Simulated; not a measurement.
## A series of barriers

Ligand exchange through a proton shuttle: in every member these bonds form or tighten: Cl–Si, H–O, H–Si; these break or loosen: Cl–H, H–O, Si–Si. Only the spectator groups change.

Gas-phase electronic energies, without zero-point energy, by CCSD(T) at an estimated basis limit (MP2 extrapolated from triple and quadruple zeta, plus CCSD(T) − MP2 in triple zeta); the program, def2-TZVPP and QZVPP, frozen cores, on PBE0-D4/def2-TZVP structures. Extrapolation: Hartree–Fock as exp(−7.88 √X), correlation as X^−2.97. All energies, in kJ/mol, count from the separated reactants, without counterpoise correction; the start and end structures are the complexes reached by relaxing down from the saddle, and deeper ones may exist. Brackets give SMILES, or, where every atom is bracketed, only which atoms are joined. Steps whose reference was doubtful or whose search ended elsewhere are left out.

| reactants | products | start structure | saddle | end structure |
| --- | --- | --- | --- | --- |
| Si₂H₃F₃ ([F][Si]([F])([F])[SiH3]) + HCl + H₂O | SiClF₃ ([F][Si]([F])([F])[Cl]) + SiH₄ + H₂O | -42.0 | ? | -120.3 |
| Si₂H₃Cl₂F ([F][Si]([SiH3])([Cl])[Cl]) + HCl + H₂O | SiCl₃F ([F][Si]([Cl])([Cl])[Cl]) + SiH₄ + H₂O | -35.8 | 152.9 | -109.4 |
| CH₆F₂Si₂ ([CH3][Si]([F])([F])[SiH3]) + HCl + H₂O | CH₃ClF₂Si ([CH3][Si]([F])([F])[Cl]) + SiH₄ + H₂O | -47.2 | 129.3 | -135.9 |
| CH₆Cl₂Si₂ ([CH3][Si]([SiH3])([Cl])[Cl]) + HCl + H₂O | CH₃Cl₃Si ([CH3][Si]([Cl])([Cl])[Cl]) + SiH₄ + H₂O | -43.1 | 158.3 | -116.0 |
| Si₄H₉F ([F][Si]([SiH3])([SiH3])[SiH3]) + HCl + H₂O | Si₃H₆ClF ([F][Si]([SiH3])([SiH3])[Cl]) + SiH₄ + H₂O | -37.1 | 118.3 | -125.8 |

(1) Fit a straight line of the saddle against the end structure to the 4 complete rows, and use it to predict the missing value.

The T1 diagnostic stays at or below 0.014.

For scale, one of the runs: CCSD(T)/def2-TZVPP, 440 basis functions, launched by `dft run in.yaml --threads 4 --pin off --events-out ev --progress --plain --max-ram 66560MiB --backend cuda --devices 0, --max-vram 37GiB`. The run took 46 s on 4 CPU threads of an AMD EPYC 7R13 and a share of one NVIDIA H100 (shared host), with 1.8 GiB of host memory at its peak.

Answers

(1) Means: x̄ = -121.8, ȳ = 139.7. Σ(x − x̄)(y − ȳ) = 503.8 and Σ(x − x̄)² = 402.2, so the slope is 1.253 (correlation 0.76, a loose relation). For x = -120.3: y = 139.7 + 1.253 × (-120.3 − (-121.8)) = 141.6 kJ/mol. The calculation gives 143.0 kJ/mol, so the line misses by 1.4 kJ/mol.

Above its own start structure that saddle lies 185.1 kJ/mol.
